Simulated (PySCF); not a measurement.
## Nuclear repulsion and electron count by hand

System: F$_{2}$Ga (SMILES [F][Ga+][F]), charge +1, singlet, at a GFN2-xTB geometry (such geometries of metal compounds can be far from the true shape). Level: B3LYP5/6-311G** (PySCF). Sums are taken with unrounded values, so a last digit can differ.

Coordinates (Å):

```
atom        x        y         z
----  -------  -------  --------
Ga1   0.00000  0.00000   0.00000
F2    0.00000  0.00000  -1.76056
F3    0.00000  0.00000   1.76056
```

Q: Work out the nuclear repulsion energy and the numbers of alpha and beta electrons.

A: In atomic units each pair adds Z_i Z_j / r_ij, with r in bohr (1 bohr = 0.529177 Å).
| pair | r (Å) | r (bohr) | Z_i Z_j | term (Eh) |
|---|---|---|---|---|
| Ga1-F2 | 1.7606 | 3.3270 | 279 | 83.8599 |
| Ga1-F3 | 1.7606 | 3.3270 | 279 | 83.8599 |
| F2-F3 | 3.5211 | 6.6540 | 81 | 12.1732 |
The sum is 179.8931 Eh; PySCF gives 179.8931 Eh. The atomic numbers add up to 49, so at charge +1 there are 48 electrons; multiplicity 1 means 0 unpaired, so 24 alpha and 24 beta.
